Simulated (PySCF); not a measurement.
**Ionising CdAt**

revPBE; Cd def2-SVP with ECP28, At def2-SVP with ECP60; scalar-relativistic core potentials (PySCF 2.14). Neutral (UKS): doublet (σ ↑), Re = 2.860 Å, ωe = 128 cm⁻¹, De = 0.93 eV, HOMO -5.29 eV, LUMO -4.53 eV.

CdAt⁺ (UKS): singlet (closed shell), Re = 2.699 Å, ωe = 171 cm⁻¹. The energies at the minima are -430.36633 hartree for CdAt and -430.07368 for CdAt⁺.

Work out the adiabatic ionisation energy, without and with harmonic zero-point energies (1 hartree = 27.2114 eV, 1 eV = 8065.5 cm⁻¹), and the change of the bond length.

At revPBE: 0.29265 hartree = 7.963 eV between the minima; the zero-point term (171.0 − 128.0)/2 cm⁻¹ = +0.003 eV makes it 7.966 eV. Re changes by -16.1 pm against the neutral. The electron leaves a σ orbital, and the shorter bond of the ion fits an antibonding orbital, or a change in how ionic the bond is.

These are scalar-relativistic numbers at best; spin–orbit coupling would shift them, the dissociation energy most. States were picked by a PBE0 search and need not be the measured ground states.
